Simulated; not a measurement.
The numbers below are computed, except where a source is named.
Md II, configuration [Xe] 4f14 5d10 5f13 6s1.75 6p6 7s1 7p0.25 (fractional occupations, a model configuration).

Level of theory: Dirac Kohn-Sham, PBE, spin-unpolarised, spherical densities, finite nucleus; open shells fill j = l - 1/2 first; Fermi nuclear charge, rms radius 5.89 fm (estimated from 0.836 A^(1/3) + 0.57 fm) (a radial shooting solver on a logarithmic mesh with Libxc functionals).

Energy parts (eV):
part                       energy
total                  -974449.25
kinetic                1263202.13
electron-nucleus      -2580040.82
Hartree                 357947.87
exchange-correlation    -15558.43

Orbitals (lengths in bohr, moments of r in powers of bohr):
orbital	occ.	eigenvalue (eV)	<r^4>	<r^2>	<1/r>	small-component weight
1s1/2	2	-145772.5	1.174e-07	0.0001990	146.4	1.59e-01
2s1/2	2	-28248.27	0.00001510	0.002882	37.89	3.82e-02
2p1/2	2	-27375.18	8.324e-06	0.001934	37.99	3.85e-02
2p3/2	4	-21216.86	0.00001881	0.003088	25.42	3.11e-02
3s1/2	2	-7339.833	0.0005366	0.01874	13.61	1.33e-02
3p1/2	2	-6929.582	0.0004450	0.01663	13.55	1.33e-02
3p3/2	4	-5476.376	0.0008031	0.02264	10.21	1.11e-02
3d3/2	4	-4830.648	0.0004956	0.01678	10.11	1.10e-02
3d5/2	6	-4553.629	0.0005824	0.01835	9.509	1.05e-02
4s1/2	2	-1971.020	0.01041	0.08529	5.839	5.00e-03
4p1/2	2	-1778.564	0.01031	0.08393	5.736	4.91e-03
4p3/2	4	-1382.327	0.01736	0.1094	4.593	4.07e-03
4d3/2	4	-1078.703	0.01725	0.1062	4.421	3.85e-03
4d5/2	6	-1008.763	0.01976	0.1139	4.209	3.66e-03
4f5/2	6	-608.6442	0.01815	0.1025	3.973	3.31e-03
4f7/2	8	-589.1006	0.01936	0.1060	3.894	3.23e-03
5s1/2	2	-459.5029	0.1681	0.3470	2.655	1.75e-03
5p1/2	2	-379.2923	0.1929	0.3686	2.545	1.65e-03
5p3/2	4	-275.8882	0.3299	0.4814	2.104	1.32e-03
5d3/2	4	-158.5212	0.5044	0.5796	1.885	1.10e-03
5d5/2	6	-143.2912	0.5905	0.6260	1.798	1.03e-03
5f5/2	6	-14.9721	4.351	1.382	1.272	5.55e-04
5f7/2	7	-12.8124	5.444	1.509	1.228	5.23e-04
6s1/2	1.75	-69.8443	4.161	1.695	1.098	4.20e-04
6p1/2	2	-45.8987	6.753	2.115	0.9741	3.36e-04
6p3/2	4	-30.1799	14.85	3.101	0.7790	2.26e-04
6d3/2	0	-7.3251	165.0	9.301	0.4621	7.46e-05
6d5/2	0	-6.6397	221.2	10.80	0.4268	6.28e-05
7s1/2	1	-10.2394	255.0	12.99	0.3686	5.03e-05
7p1/2	0.25	-6.4787	640.5	20.41	0.2915	3.08e-05
7p3/2	0	-5.2456	1185	28.10	0.2465	2.32e-05

The highest occupied level is 7p1/2 at -6.479 eV. The configuration is held as typed, so some empty levels lie below it. The electron density at the nucleus is 1.328e+07 e/bohr^3. The density falls to 0.001 e/bohr^3 at r = 4.49 bohr. Summed over all electrons, <r^2> = 69.69 bohr^2, which gives a Langevin (diamagnetic) susceptibility term of -55.2 x 10^-6 cm^3/mol.

Time and hardware: the calculation behind this took 0.31 s on one thread (processor not recorded).
